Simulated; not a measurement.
Effect of the nuclear size on neutral roentgenium, [Rn] 5f14 6d10 7s1. Calculated with a radial shooting solver on a logarithmic mesh with Libxc functionals: Dirac Kohn-Sham, BLYP, spin-unpolarised, spherical densities, finite nucleus; Fermi nuclear charge, rms radius 6.05 fm. The rms radius is varied about that value; shifts are against it.

rms radius (fm),total energy shift (eV),density at nucleus (e/bohr^3),1s1/2 shift (meV),2s1/2 shift (meV),6s1/2 shift (meV),6p1/2 shift (meV),7s1/2 shift (meV),6d5/2 shift (meV),7p1/2 (empty) shift (meV)
5.0354,-769,3.78e+07,-275000,-58000,-288,-41.2,-30.0,5.32,-1.22
5.677,-285,3.391e+07,-102000,-21500,-107,-15.3,-11.1,1.98,-0.456
6.0522,0,3.199e+07,0.000,0.000,0.000,0.000,0.000,0.000,0.000
6.5545,385,2.976e+07,138000,29000,144,20.7,14.9,-2.67,0.618
6.8571,618,2.856e+07,221000,46500,230,33.4,24.0,-4.28,0.995

Slopes of the eigenvalues against <r^2> in GHz/fm^2, as finite differences over the two radii next to the reference (eigenvalue slopes, not the field-shift constants of lines): 1s1/2 5400000, 2s1/2 1140000, 6s1/2 5640, 6p1/2 813, 7s1/2 587, 6d5/2 -105, 7p1/2 (empty) 24.2.

Time and hardware: 5 timed runs behind this took 0.22 to 0.24 s of wall time each (median 0.23 s), on one thread (processor not recorded).
